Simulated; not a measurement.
Results of a calculation; reference values are marked as such.
Polarisability of the nobelium ion No+, [Rn] 5f14 7s1, at imaginary frequency. Code: a radial shooting solver on a logarithmic mesh with Libxc functionals. Model: scalar-relativistic Kohn-Sham, LDA (Slater exchange, Perdew-Wang correlation), spin-polarised, spherical densities, finite nucleus; open shells are filled with parallel spins first (spin-orbit coupling, left out, can overturn this in heavy ions); Fermi nuclear charge, rms radius 5.9 fm (estimated from 0.836 A^(1/3) + 0.57 fm). Response by self-consistent Sternheimer equations with the Hartree and adiabatic LDA kernel, the relativistic mass of each level held fixed and spin-orbit coupling left out.

| w (hartree) | alpha1(iw) (bohr^3) | alpha2(iw) (bohr^5) |
|---|---|---|
| 0.00266 | 41.61 | 549.3 |
| 0.0143 | 41.41 | 545.1 |
| 0.0360 | 40.35 | 522.7 |
| 0.0697 | 37.32 | 463.5 |
| 0.118 | 31.64 | 367.4 |
| 0.186 | 24.32 | 263.2 |
| 0.280 | 17.46 | 176.9 |
| 0.413 | 12.29 | 113.8 |
| 0.605 | 8.740 | 70.51 |
| 0.892 | 6.222 | 42.17 |
| 1.35 | 4.255 | 24.11 |
| 2.12 | 2.643 | 12.70 |
| 3.59 | 1.392 | 5.711 |
| 6.94 | 0.5481 | 1.924 |
| 17.5 | 0.1232 | 0.3643 |

Static values: alpha1 = 41.62 bohr^3 (6.167 angstrom^3; uncoupled 66.13), alpha2 = 549.5 bohr^5, alpha3 = 5664 bohr^7. C6 = 341.7, C8 = 18590, triple-dipole C9 = 9273 atomic units. One-pole (London) frequency 4 C6 / (3 alpha1^2) = 0.263 hartree, against 0.382 for minus the highest occupied eigenvalue.

Cost: the run behind this took 4.7 s of wall time on one thread (processor not recorded).
